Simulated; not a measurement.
Neutral francium, 87 electrons, occupied as [Rn] 7s1 (the NIST ground configuration).

Method: scalar-relativistic Kohn-Sham, PBE, spin-polarised, spherical densities, finite nucleus; open shells are filled with parallel spins first (spin-orbit coupling, left out, can overturn this in heavy ions); Fermi nuclear charge, rms radius 5.6951 fm; hard spherical wall at 7 bohr; computed with a radial shooting solver on a logarithmic mesh with Libxc functionals.

Energy parts (hartree):
part                       energy
total                 -24248.3454
kinetic                27892.6007
electron-nucleus      -60892.1918
Hartree                 9179.0442
exchange-correlation    -427.7986

Orbitals (lengths in bohr, moments of r in powers of bohr; r(max) is where P^2 peaks; r(90%) holds 90 % of the orbital's charge):
[
 {"orbital": "1s up", "occ.": "1", "eigenvalue (hartree)": "-3722.978", "r(90%)": "0.0273", "r(max)": "0.008955"},
 {"orbital": "1s down", "occ.": "1", "eigenvalue (hartree)": "-3722.978", "r(90%)": "0.0273", "r(max)": "0.008955"},
 {"orbital": "2s up", "occ.": "1", "eigenvalue (hartree)": "-681.1129", "r(90%)": "0.0970", "r(max)": "0.05254"},
 {"orbital": "2s down", "occ.": "1", "eigenvalue (hartree)": "-681.1128", "r(90%)": "0.0970", "r(max)": "0.05254"},
 {"orbital": "2p up", "occ.": "3", "eigenvalue (hartree)": "-576.0326", "r(90%)": "0.0934", "r(max)": "0.04426"},
 {"orbital": "2p down", "occ.": "3", "eigenvalue (hartree)": "-576.0325", "r(90%)": "0.0934", "r(max)": "0.04426"},
 {"orbital": "3s up", "occ.": "1", "eigenvalue (hartree)": "-167.9811", "r(90%)": "0.236", "r(max)": "0.1483"},
 {"orbital": "3s down", "occ.": "1", "eigenvalue (hartree)": "-167.9809", "r(90%)": "0.236", "r(max)": "0.1483"},
 {"orbital": "3p up", "occ.": "3", "eigenvalue (hartree)": "-138.3486", "r(90%)": "0.245", "r(max)": "0.1497"},
 {"orbital": "3p down", "occ.": "3", "eigenvalue (hartree)": "-138.3485", "r(90%)": "0.245", "r(max)": "0.1497"},
 {"orbital": "3d up", "occ.": "5", "eigenvalue (hartree)": "-110.3404", "r(90%)": "0.230", "r(max)": "0.1221"},
 {"orbital": "3d down", "occ.": "5", "eigenvalue (hartree)": "-110.3403", "r(90%)": "0.230", "r(max)": "0.1221"},
 {"orbital": "4s up", "occ.": "1", "eigenvalue (hartree)": "-40.60046", "r(90%)": "0.501", "r(max)": "0.3317"},
 {"orbital": "4s down", "occ.": "1", "eigenvalue (hartree)": "-40.60025", "r(90%)": "0.501", "r(max)": "0.3317"},
 {"orbital": "4p up", "occ.": "3", "eigenvalue (hartree)": "-30.89648", "r(90%)": "0.542", "r(max)": "0.3519"},
 {"orbital": "4p down", "occ.": "3", "eigenvalue (hartree)": "-30.89625", "r(90%)": "0.542", "r(max)": "0.3519"},
 {"orbital": "4d up", "occ.": "5", "eigenvalue (hartree)": "-20.36039", "r(90%)": "0.580", "r(max)": "0.3561"},
 {"orbital": "4d down", "occ.": "5", "eigenvalue (hartree)": "-20.36012", "r(90%)": "0.580", "r(max)": "0.3561"},
 {"orbital": "4f up", "occ.": "7", "eigenvalue (hartree)": "-8.92369", "r(90%)": "0.622", "r(max)": "0.3143"},
 {"orbital": "4f down", "occ.": "7", "eigenvalue (hartree)": "-8.92341", "r(90%)": "0.622", "r(max)": "0.3143"},
 {"orbital": "5s up", "occ.": "1", "eigenvalue (hartree)": "-8.09088", "r(90%)": "1.06", "r(max)": "0.7041"},
 {"orbital": "5s down", "occ.": "1", "eigenvalue (hartree)": "-8.09041", "r(90%)": "1.06", "r(max)": "0.7041"},
 {"orbital": "5p up", "occ.": "3", "eigenvalue (hartree)": "-5.22573", "r(90%)": "1.21", "r(max)": "0.7826"},
 {"orbital": "5p down", "occ.": "3", "eigenvalue (hartree)": "-5.22510", "r(90%)": "1.21", "r(max)": "0.7826"},
 {"orbital": "5d up", "occ.": "5", "eigenvalue (hartree)": "-2.06854", "r(90%)": "1.52", "r(max)": "0.9071"},
 {"orbital": "5d down", "occ.": "5", "eigenvalue (hartree)": "-2.06740", "r(90%)": "1.52", "r(max)": "0.9070"},
 {"orbital": "6s up", "occ.": "1", "eigenvalue (hartree)": "-0.99701", "r(90%)": "2.54", "r(max)": "1.580"},
 {"orbital": "6s down", "occ.": "1", "eigenvalue (hartree)": "-0.99465", "r(90%)": "2.53", "r(max)": "1.580"},
 {"orbital": "6p up", "occ.": "3", "eigenvalue (hartree)": "-0.40639", "r(90%)": "3.37", "r(max)": "1.943"},
 {"orbital": "6p down", "occ.": "3", "eigenvalue (hartree)": "-0.40002", "r(90%)": "3.32", "r(max)": "1.939"},
 {"orbital": "6d up", "occ.": "0", "eigenvalue (hartree)": "0.06546", "r(90%)": "5.18", "r(max)": "3.433"},
 {"orbital": "6d down", "occ.": "0", "eigenvalue (hartree)": "0.08659", "r(90%)": "5.14", "r(max)": "3.325"},
 {"orbital": "7s up", "occ.": "1", "eigenvalue (hartree)": "-0.00763", "r(90%)": "5.44", "r(max)": "4.063"},
 {"orbital": "7s down", "occ.": "0", "eigenvalue (hartree)": "0.01759", "r(90%)": "5.43", "r(max)": "4.056"},
 {"orbital": "7p up", "occ.": "0", "eigenvalue (hartree)": "0.14538", "r(90%)": "5.73", "r(max)": "4.656"},
 {"orbital": "7p down", "occ.": "0", "eigenvalue (hartree)": "0.16937", "r(90%)": "5.72", "r(max)": "4.649"}
]

The highest occupied level is 7s up at -0.208 eV. The spin density at the nucleus is 106.9 e/bohr^3 (1s 0.4, 2s 0.1, 3s 0.0, 4s 0.0, 5s -0.1, 6s -1.5, 7s 108.0). The density falls to 0.001 e/bohr^3 at r = 5.06 bohr. Spin moment in Bohr magnetons: 1. The pressure on the wall is 2.18 GPa. Summed over all electrons, <r^2> = 84.30 bohr^2, which gives a Langevin (diamagnetic) susceptibility term of -66.8 x 10^-6 cm^3/mol. The electron density at the nucleus is 4.459e+06 e/bohr^3 (large components only).

Cost: the run behind this took 0.29 s (wall time) on one thread (processor not recorded).
